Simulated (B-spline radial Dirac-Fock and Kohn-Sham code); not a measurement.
## Dipole and non-dipole photoemission parameters of Hs 3d5/2

System: neutral hassium, [Rn] 5f14 6d6 7s2 (predicted ground configuration); threshold 5579.5 eV (orbital energy of the model). Calculated with a radial finite-basis atomic code, using Dirac-Hartree-Slater photoionisation with a Latter tail; cross sections with all multipoles, angular parameters from the dipole term and its interference with E2.

Input file task.json (cfg lists n, l and occupation; rrms is the nuclear radius in fm):

```json
{"items": [{
  "Z": 108,
  "q": 0,
  "cfg": [[1, 0, 2], [2, 0, 2], [2, 1, 6], [3, 0, 2], [3, 1, 6], [3, 2, 10], [4, 0, 2], [4, 1, 6], [4, 2, 10], [4, 3, 14], [5, 0, 2], [5, 1, 6], [5, 2, 10], [5, 3, 14], [6, 0, 2], [6, 1, 6], [6, 2, 6], [7, 0, 2]],
  "A": 269,
  "rrms": 5.9666,
  "do": "xps",
  "hv": [59.4, 80, 82.7, 105.0, 112.0, 118.0, 141.0, 171.0, 236.0, 250.0, 400, 457.0, 690.0, 1000, 1150.0, 1200.0, 2000, 3100.0, 3320.0, 3870.0, 3920.0, 4240.0, 5414.7, 6000, 8690.0, 9251.7, 10000.0, 10500.0, 11800.0, 12000]
}]}
```

Command: `python xray2_run.py task.json out`

For linearly polarised light dσ/dΩ = σ/(4π) [1 + β P₂(cos θ) + (δ + γ cos²θ) sin θ cos φ], with θ from the polarisation vector and φ the angle between the beam and the projection of the electron momentum on the plane normal to the polarisation.

```tsv
hν (eV)	σ (kb)	β	γ	δ
6000	135	0.605	-0.354	-0.091
8690	46.6	1.195	-0.022	0.068
9251.7	38.6	1.223	0.113	0.083
10000	30.5	1.246	0.288	0.100
10500	26.3	1.256	0.400	0.110
11800	?	?	?	?
12000	17.3	1.267	0.710	0.137
```

Q: Give the values at 11800 eV.

A: σ = 18.3 kb, β = 1.267, γ = 0.671, δ = 0.134.
